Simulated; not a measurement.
`F[SiH]([SiH3])O[SiH3]` → disiloxane + `F[SiH]` at 600 K and 1 bar (silylene formation by 1,1-elimination).

Program: an electronic-structure code. Geometries: PBE0-D4/def2-TZVP. ΔE: electronic, gas phase. CCSD(T)/CBS adds triple-zeta CCSD(T) − MP2 to the extrapolated MP2 energy (def2 sets, frozen cores). This one scheme is used for every species. Each species was taken in one conformer, which may not be the lowest.

```json
{"species": "`F[SiH]([SiH3])O[SiH3]`", "CCSD(T)/CBS energy (Eh)": "-1046.55730", "H − E (kJ/mol)": "253.6", "S (J/(mol·K))": "527.8"}
{"species": "`[SiH3]O[SiH3]`", "CCSD(T)/CBS energy (Eh)": "-657.01000", "H − E (kJ/mol)": "196.3", "S (J/(mol·K))": "409.5"}
{"species": "`F[SiH]`", "CCSD(T)/CBS energy (Eh)": "-389.46371", "H − E (kJ/mol)": "45.2", "S (J/(mol·K))": "268.7"}
```

H − E and S are ideal-gas, rigid-rotor, harmonic terms from PBE0-D4/def2-TZVP, for one conformer and one mirror image of each species. 1 Eh = 2625.50 kJ/mol, R = 8.31446 J/(mol·K).

Task: By hand: ΔE, ΔH, ΔS and ΔG.

Result: ΔE = (-657.01000) + (-389.46371) − (-1046.55730) = 0.08359 Eh = 219.5 kJ/mol. Δ(H − E) = 196.3 + 45.2 − 253.6 = -12.1, so ΔH = 207.4 kJ/mol. ΔS = 409.5 + 268.7 − 527.8 = 150.4 J/(mol·K). ΔG = 207.4 − 600 × (150.4)/1000 = 117.2 kJ/mol.

Task: By hand: the equilibrium constant, and the temperature at which ΔG would vanish if ΔH and ΔS stayed fixed.

Result: log₁₀ K = −ΔG/(RT ln 10) = -10.2. ΔG = 0 at ΔH/ΔS = 1379 K.

The number of gas molecules changes by +1, which sets the sign of ΔS. A doubt of 5 kJ/mol in ΔE shifts log₁₀ K by 0.4 here. Other conformers and mirror images would add mixing entropy, several J/(mol·K) or more a flexible species. Modes under 60 cm⁻¹, often nearly free rotors, make the harmonic entropy too high. These are equilibria of isolated gas molecules and say nothing of rates. Largest T1 diagnostic: 0.015 (customary marks: 0.02 for closed shells, 0.045 for open ones).

Wall-clock times of runs on species here (3 to 12 atoms): PBE0-D4/def2-TZVP relaxation (3 runs), 3 to 78 s each; PBE0-D4/def2-TZVP vibrational analysis (3 runs), 3.7 s to 3.5 min each. They ran on 2 to 4 threads of Arm Neoverse V1 or Arm Neoverse V2 (where recorded). Some hosts were shared, and the program was a development build.
